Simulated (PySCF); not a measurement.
C₂H₄BF₃. Atoms are numbered in the order given.

```xyz
10

F     -0.5876    -2.2341     0.0000
C     -0.8345    -0.8747     0.0000
B      0.4692     0.0013     0.0000
F      1.6709    -0.5600     0.0000
C      0.3901     1.5753     0.0000
F     -0.9276     2.0187     0.0000
H     -1.4538    -0.6041     0.8790
H     -1.4538    -0.6041    -0.8790
H      0.9132     1.9883    -0.8850
H      0.9132     1.9883     0.8850
```
Charge 0, spin multiplicity 1.

Geometry optimised at B3LYP-D3(BJ)/def2-SVP. The structure was generated by enumeration, and PubChem lists no compound with its InChIKey, so it may never have been made. One conformer was computed; it need not be the lowest.

Method: CAM-B3LYP/def2-TZVP (PySCF).

ESP charges are fitted to the potential on shells at 1.4 to 2.0 van der Waals radii. Atomic charges (e):

```tsv
atom	Mulliken	Löwdin	ESP fit	IAO	meta-Löwdin
F1	-0.24	0.09	-0.26	-0.33	-0.32
C2	0.02	-0.27	0.08	-0.12	-0.04
B3	0.14	-0.63	0.51	0.57	0.47
F4	-0.21	0.36	-0.29	-0.30	-0.28
C5	0.04	-0.26	-0.11	-0.13	-0.04
F6	-0.26	0.08	-0.25	-0.34	-0.33
H7	0.13	0.16	0.06	0.16	0.14
H8	0.13	0.16	0.06	0.16	0.14
H9	0.12	0.15	0.11	0.16	0.13
H10	0.12	0.15	0.11	0.16	0.13
```

Computed Mayer and Wiberg (Löwdin basis) orders of the bonds:
```csv
bond,Mayer,Wiberg
F1–C2,0.96,1.63
C2–B3,1.06,1.24
B3–F4,1.26,2.08
B3–C5,1.01,1.22
C5–F6,0.95,1.60
C2–H7,0.93,0.83
C2–H8,0.93,0.83
C5–H9,0.94,0.84
C5–H10,0.94,0.84
```
